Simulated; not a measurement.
The structure below was handed to an optimiser as a first guess. GeF3(OH), start shape: square planar, trans F/F, F/O.

```xyz
6

Ge     0.0000     0.3808    -0.1465
F      1.7019     0.3808    -0.1465
F      0.0000     2.0827    -0.1465
F     -1.7019     0.3808    -0.1465
O      0.0000    -1.4076    -0.1465
H      0.0000    -1.8175     0.7326
```
Charge 0, spin multiplicity 1.

### Question
Describe the outcome of relaxing it with B3LYP (VWN5)/def2-TZVP, restricted.

### Answer
After 14 energy evaluations the energy has fallen by 53.0 kcal/mol and the intended bonds are there, in a shape that is tetrahedral. The end point (Cs): first-order saddle, 80i cm⁻¹. The lowest imaginary mode moves mainly H6. The symmetry of the start probably held the run here.
Followed downhill from there, the structure relaxes by a further 0.10 kcal/mol and now the bonds are those of the previous point, in a shape that is tetrahedral (now against before: another conformation, F–Ge–O–H torsions 60/180° against 0/121°). The end point (Cs): minimum.

Final distances Ge1–F2 1.705 Å, Ge1–F3 1.714 Å, Ge1–F4 1.714 Å, Ge1–O5 1.739 Å; angles at Ge1 106, 108, 108, 108, 113, 113°.

Bonds are judged by distance (1.2 times the sum of covalent radii, 1.32 for bridging hydrogen, 1.5 where pieces are held stiffly; atoms across a flat four-ring of two O, N, S or halogen bridges, and doubly bridged s-block atoms, are not joined).
